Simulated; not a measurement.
U+, 91 electrons, occupied as [Rn] 5f(up 3, down 0) 7s2 (the NIST ground configuration). All-electron calculation, non-relativistic Kohn-Sham, PBE, spin-polarised, spherical densities, point nucleus; relativity is left out, which matters for an element this heavy. Program: a radial shooting solver on a logarithmic mesh with Libxc functionals.

Normalised radial functions P(r) = r R(r), r in bohr:

r	6p down
0.0006411	0.0003
0.0008829	0.0006
0.001216	0.0011
0.001674	0.0020
0.002306	0.0037
0.003176	0.0068
0.004373	0.0122
0.006022	0.0214
0.008294	0.0364
0.01142	0.0593
0.01573	0.0909
0.02166	0.1271
0.02983	0.1538
0.04108	0.1431
0.05657	0.0634
0.0779	-0.0832
0.1081	-0.2099
0.1489	-0.1516
0.2051	0.1165
0.2824	0.3072
0.389	0.0826
0.5357	-0.3608
0.7377	-0.3829
1.016	0.1898
1.399	0.7640
1.927	0.8253
2.653	0.4872
3.654	0.1685
5.032	0.0318
6.929	0.0027
9.542	0.0001
13.14	0.0000

6p down: eigenvalue -29.302 eV, 4 radial nodes at r = 0.0657, 0.181, 0.413, 0.930 bohr, <r> = 1.89 bohr, 90 % of the charge inside 2.71 bohr.

The calculation behind this needed 0.28 s of wall time on one thread (processor not recorded).
